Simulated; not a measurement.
Question: These are the eigenvalues of the occupied orbitals of an atom or ion with whole-number occupations (Ry). All-electron calculation, Dirac Kohn-Sham, PBE, spin-unpolarised, spherical densities, finite nucleus; Fermi nuclear charge, rms radius of each element as measured or else 0.836 A^(1/3) + 0.57 fm. Program: a radial shooting solver on a logarithmic mesh with Libxc functionals.

1s1/2: -10338.22
2s1/2: -2298.300
2p1/2: -2240.012
2p3/2: -1849.685
3s1/2: -855.7238
3p1/2: -830.6996
3p3/2: -732.2239
3d3/2: -695.8655
3d5/2: -675.9564

Which element is it, and in what charge state? The configuration may be excited. Open shells, if any, fill j = l - 1/2 first.

Answer: Z = 98, californium, charge +73: Cf73+ in [Ar] 3d7. The list shows which subshells hold electrons but not how many an open one holds; the 1s level, -5169.1 hartree, gives Z - s = 101.7 by -(Z - s)^2/2, which with screening and relativity narrows Z to a few neighbours, and the depths of the outer levels then fix element, charge and occupations together.

Run time: the calculation behind this took 0.06 s on one thread (processor not recorded).
